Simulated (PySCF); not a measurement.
## Simulated characterisation data

Calculated, not measured (PySCF 2.14.0 with density-fitted response routines): GIAO PBE0/pcSseg-1 shieldings, geometry from GFN2-xTB. Isolated molecule, fast rotation and ring inversion assumed for equivalent nuclei, single conformer, no relativistic terms.

Referencing at the same level of theory: 1H, 13C against TMS. Splittings of carbon signals by F and P are missing where no couplings were computed. Where no couplings were computed, multiplicities follow the n + 1 count of equivalent neighbours, and m marks all less simple cases (inequivalent or close neighbours, rings, F or P nearby). Shifts are as computed. Against solution values, carbons near 30 ppm lie about +3 ppm off and those near 130 ppm about +5 ppm. Of 1211 compounds with measured shifts, 218 miss one by over three times the rms of a fit or turn the order of signals round; such compounds aren't used in these exercises.

Compound 1 (C₆H₉NO). 1H NMR (400 MHz, computed): δ 7.70 (m, 1H), 7.29 (m, 1H), 2.92 (t, 2H), 1.66 (m, 2H), 0.95 (t, 3H). 13C{1H} NMR (computed): δ 169.4 (C), 144.2 (CH), 135.2 (CH), 34.0 (CH2), 26.0 (CH2), 14.6 (CH3). Structure: SMILES n1c(CCC)occ1.

Compound 2 (C₆H₈P₂). 1H NMR (400 MHz, computed): δ 10.70 (m, 1H), 9.24 (m, 1H), 2.91 (m, 3H), 2.68 (s, 3H). 13C{1H} NMR (computed): δ 194.2, 175.8, 164.5, 147.3, 29.4, 28.7. Structure: `c1pcc(C)c(C)p1`.

Run times: of two timed runs behind this (PBE0/pcSseg-1 NMR shielding; inputs of 16 to 17 atoms), the shorter took 50 s of wall time and the longer 1.8 min, on one thread of Arm Neoverse N1 (where recorded). Some hosts were shared with other jobs, which can slow a run.
